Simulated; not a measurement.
Species: Po IV. Configuration: [Xe] 4f14 5d8 6s1.5 6p3.5 (fractional occupations, a model configuration). Method: scalar-relativistic Kohn-Sham, PBE, spin-polarised, spherical densities, finite nucleus; open shells are filled with parallel spins first (spin-orbit coupling, left out, can overturn this in heavy ions); Fermi nuclear charge, rms radius 5.5628 fm; computed with a radial shooting solver on a logarithmic mesh with Libxc functionals.

Normalised radial functions P(r) = r R(r), r in bohr:

r         5d down
0.002289   0.0001
0.003555   0.0004
0.005564   0.0014
0.008708   0.0044
0.01363    0.0138
0.02133    0.0404
0.03339    0.1062
0.05226    0.2329
0.08115    0.3728
0.127      0.3163
0.1988    -0.1547
0.3111    -0.5713
0.487     -0.0536
0.7622     0.9007
1.193      0.9858
1.852      0.4161
2.899      0.0646
4.538      0.0025
7.103      0.0000

5d down: eigenvalue -71.654 eV, 2 radial nodes at r = 0.177, 0.499 bohr, <r> = 1.12 bohr, 90 % of the charge inside 1.65 bohr.

Run time: the calculation behind this took 0.32 s of wall time on one thread (processor not recorded).
